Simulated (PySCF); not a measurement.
Level of theory: ωB97X-D3(BJ)/def2-TZVP // PBE0-D3(BJ)/def2-TZVP in PySCF 2.14.0. Isolated molecules, 0 K electronic values unless said otherwise. One relaxed conformer stands for a flexible species; it need not be the lowest. 

Reference species (SMILES): `C#CC=C=C` (neutral, multiplicity 1).

```
Quantity                   Value
----------------------  --------
HOMO                    -9.31 eV
HOMO–LUMO gap           10.66 eV
S1 oscillator strength     0.000
```

Changed species: `C=C=CCC` (X = ethyl; the reference has X = ethynyl).

### Question
What does the change do to the HOMO, HOMO–LUMO gap and S1 oscillator strength?

### Answer
the HOMO decreases by 0.29 eV, to -9.60 eV; the HOMO–LUMO gap increases by 1.44 eV, to 12.10 eV; the S1 oscillator strength is nearly the same.
